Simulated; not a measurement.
Computed order of ionisation of neptunium. At each step one electron was removed from each of the four highest sub-shells of the ion before, moves of one valence electron (up to charge 6) and mostly the configuration listed by NIST too were tried, and the lowest configuration was kept. All-electron calculation, Dirac Kohn-Sham, relativistic LDA (MacDonald-Vosko exchange, VWN5 correlation), spin-unpolarised, spherical densities, finite nucleus; Fermi nuclear charge, rms radius of each element as measured or else 0.836 A^(1/3) + 0.57 fm. Program: a radial shooting solver on a logarithmic mesh with Libxc functionals. Sub-shells are occupied by j as written (lower j first in brackets).

\begin{tabular}{lrrrrrr}
species & lowest configuration found & NIST configuration & margin to the next tried (eV) & IE (eV) & NIST IE (eV) & kind \\ \hline
Np & [Rn] 5f(5/2: 5, 7/2: 0) 7s2 & [Rn] 5f(5/2: 4, 7/2: 0) 6d(3/2: 1, 5/2: 0) 7s2 lies 0.899 eV higher & 0.899 & 6.440 & 6.266 & exp. \\
Np+ & [Rn] 5f(5/2: 5, 7/2: 0) 7s1 & [Rn] 5f(5/2: 4, 7/2: 0) 6d(3/2: 1, 5/2: 0) 7s1 lies 1.392 eV higher & 0.339 & 11.718 & 11.5 & semi-emp. \\
Np2+ & [Rn] 5f(5/2: 5, 7/2: 0) & same & 1.801 & 21.013 & 19.7 & semi-emp. \\
Np3+ & [Rn] 5f(5/2: 4, 7/2: 0) & same & 5.510 & 34.735 & 33.8 & semi-emp. \\
Np4+ & [Rn] 5f(5/2: 3, 7/2: 0) & same & 9.382 & 49.930 & 48 & theory \\
Np5+ & [Rn] 5f(5/2: 2, 7/2: 0) & same & 13.059 & 66.345 & 65 & theory \\
Np6+ & [Rn] 5f(5/2: 1, 7/2: 0) & same & 10.490 & 83.825 & 92 & theory \\
Np7+ & [Rn] & [Hg] 5f(5/2: 1, 7/2: 0) 6p(1/2: 2, 3/2: 3) lies 7.586 eV higher & 7.586 & 106.65 & 107 & theory \\
Np8+ & [Hg] 6p(1/2: 2, 3/2: 3) & differs (not computed) & 13.897 & 120.73 & 121 & theory \\
Np9+ & [Hg] 6p(1/2: 2, 3/2: 2) & differs (not computed) & 14.502 & 135.12 & 136 & theory \\
Np10+ & [Hg] 6p(1/2: 2, 3/2: 1) & differs (not computed) & 15.129 & 149.77 & 151 & theory \\
Np11+ & [Hg] 6p(1/2: 2, 3/2: 0) & same & 15.782 & 181.11 & 179 & theory \\
Np12+ & [Hg] 6p(1/2: 1, 3/2: 0) & same & 22.961 & 197.65 & 196 & theory \\
Np13+ & [Hg] & same & 23.454 & 238.32 & 233 & theory \\
\end{tabular}

Reference values: NIST Atomic Spectra Database (exp. = measured, semi-emp. = semi-empirical, theory = theoretical value adopted there). Spin polarisation and multiplet splitting are left out, so open shells lie too high by an amount that depends on their filling. Tried without a valid solution: [Rn] 5f(5/2: 6, 7/2: 0) 7s1.

Beside tabulated values, note that spin-unpolarised runs miss the spin-polarisation part of the exchange energy of open shells.

Run times: 15 timed runs behind this needed 0.39 to 0.54 s of wall time each (median 0.44 s), on one thread (processor not recorded).
